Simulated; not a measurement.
Te V, configuration [Ar] 3d10 4s2 4p4 4d10 5s2 4f2 (not the ground configuration).

Method: scalar-relativistic Kohn-Sham, OLYP, spin-polarised, spherical densities, finite nucleus; open shells are filled with parallel spins first (spin-orbit coupling, left out, can overturn this in heavy ions); Fermi nuclear charge, rms radius 4.7423 fm; computed with a radial shooting solver on a logarithmic mesh with Libxc functionals.

Energy parts (hartree):
part                        energy
total                  -6783.25176
kinetic                 7107.09550
electron-nucleus      -16307.01835
Hartree                 2592.65736
exchange-correlation    -175.98627

Orbitals (lengths in bohr, moments of r in powers of bohr; <r^-3> diverges for s and p1/2):
| orbital | occ. | eigenvalue (hartree) | <1/r> | <r^-3> | <r^2> | <r> |
|---|---|---|---|---|---|---|
| 1s up | 1 | -1164.737 | 55.56 | - | 0.001048 | 0.02782 |
| 1s down | 1 | -1164.711 | 55.56 | - | 0.001048 | 0.02782 |
| 2s up | 1 | -180.7909 | 12.72 | - | 0.01693 | 0.1198 |
| 2s down | 1 | -180.7743 | 12.72 | - | 0.01693 | 0.1198 |
| 2p up | 3 | -162.5977 | 12.19 | 5398 | 0.01339 | 0.1047 |
| 2p down | 3 | -162.5714 | 12.19 | 5397 | 0.01339 | 0.1047 |
| 3s up | 1 | -37.83659 | 4.551 | - | 0.1183 | 0.3218 |
| 3s down | 1 | -37.80554 | 4.552 | - | 0.1182 | 0.3216 |
| 3p up | 3 | -31.91785 | 4.330 | 1024 | 0.1186 | 0.3197 |
| 3p down | 3 | -31.88274 | 4.332 | 1025 | 0.1184 | 0.3196 |
| 3d up | 5 | -22.97790 | 4.098 | 141.5 | 0.1037 | 0.2960 |
| 3d down | 5 | -22.94362 | 4.100 | 141.6 | 0.1035 | 0.2957 |
| 4s up | 1 | -8.21156 | 1.847 | - | 0.6435 | 0.7551 |
| 4s down | 1 | -8.07588 | 1.844 | - | 0.6455 | 0.7562 |
| 4p up | 3 | -6.34622 | 1.697 | 202.7 | 0.7379 | 0.8055 |
| 4p down | 1 | -6.21477 | 1.693 | 201.5 | 0.7416 | 0.8074 |
| 4d up | 5 | -3.59971 | 1.435 | 21.68 | 0.9869 | 0.9214 |
| 4d down | 5 | -3.47888 | 1.428 | 21.43 | 0.9977 | 0.9261 |
| 4f up | 2 | -0.97343 | 0.7917 | 1.352 | 3.579 | 1.680 |
| 4f down | 0 | -0.89696 | 0.7332 | 1.161 | 4.374 | 1.850 |
| 5s up | 1 | -2.14053 | 0.7366 | - | 3.559 | 1.785 |
| 5s down | 1 | -2.06484 | 0.7287 | - | 3.657 | 1.807 |
| 5p up | 0 | -1.66945 | 0.6432 | 32.14 | 4.586 | 2.023 |
| 5p down | 0 | -1.60505 | 0.6282 | 30.57 | 4.831 | 2.073 |
| 5d up | 0 | -1.04704 | 0.4840 | 2.703 | 8.009 | 2.664 |
| 5d down | 0 | -1.01851 | 0.4592 | 2.355 | 8.649 | 2.776 |
| 5f up | 0 | -0.54301 | 0.3302 | 0.3631 | 22.54 | 4.418 |
| 6s up | 0 | -0.92546 | 0.3539 | - | 15.01 | 3.680 |
| 6s down | 0 | -0.92660 | 0.3609 | - | 14.56 | 3.624 |

The highest occupied level is 4f up at -26.488 eV. The configuration is held as typed, so some empty levels lie below it. Spin moment in Bohr magnetons: 4.

Timing: the calculation behind this took 0.26 s of wall time on one thread (processor not recorded).
